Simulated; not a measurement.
Consider the cleavage of the Si–Al bond: `[CH3][AlH][SiH2][SeH]` + HCl → `Cl[SiH2][SeH]` + `[CH3][AlH2]`.

Isolated molecules relaxed with PBE0-D4/def2-TZVP; ΔE leaves out vibrations. CCSD(T)/CBS is the MP2 limit (def2-TZVPP, def2-QZVPP) plus CCSD(T) − MP2 in def2-TZVPP, frozen cores. This one scheme is used for every species. DFT in def2-TZVPP. HSE06 is defined as in plane-wave codes. For Se outer-core shells are correlated without core-valence functions, which leaves a few kJ/mol of doubt a bond. Scalar relativity is left out up to krypton. Each species was taken in one conformer, which may not be the lowest.

```tsv
level	ΔE (kJ/mol)	difference from CCSD(T)/CBS
LDA (SPW92)	-67.2	14.3
PBE-D4	-66.9	14.6
CAM-B3LYP-D4	-86.3	-4.8
ωB97X-V	-83.7	-2.2
revPBE	-68.1	13.4
r2SCAN	-81.2	0.3
r2SCAN0	-82.8	-1.3
HSE06	-73.0	8.5
HF/def2-TZVPP	-98.8	-17.3
CCSD/CBS(def2)	-83.6	-2.1
CCSD(T)/CBS	-81.5	0
```

Largest T1 diagnostic among the species: 0.010.

From BLYP to BHLYP (50 % exact exchange), in def2-TZVPP and without D4, ΔE moves by −10.5 kJ/mol. Leaving LDA and LC-ωPBE aside and taking each functional with its dispersion term where it has one, the values, not all of them listed here, spread over 26.3 kJ/mol, from B97M-V to PBE-D4. In def2-TZVPP, CCSD(T) changes the Hartree–Fock value by +21.9 kJ/mol (the triples alone add +2.1 kJ/mol) and MP2 changes it by +10.4 kJ/mol.

CCSD(T)/CBS has its own doubt, a few kJ/mol and more with outer-core shells, so smaller differences from it don't rank the levels.

Wall-clock times of runs on species here (2 to 11 atoms): PBE-D4/def2-TZVPP single point (4 runs), 0.25 to 2.8 s each on 2 to 4 threads; LC-wPBE/def2-TZVPP single point, 2.8 s on 4 threads; PBE0-D4/def2-TZVP relaxation (4 runs), 0.65 s to 3.3 min each on 2 to 4 threads; CCSD(T)/def2-QZVPP single point (2 runs), 0.95 s to 6.2 min each on 2 threads. The processor was Arm Neoverse V1 (where recorded). Some hosts were shared, and the program was a development build.
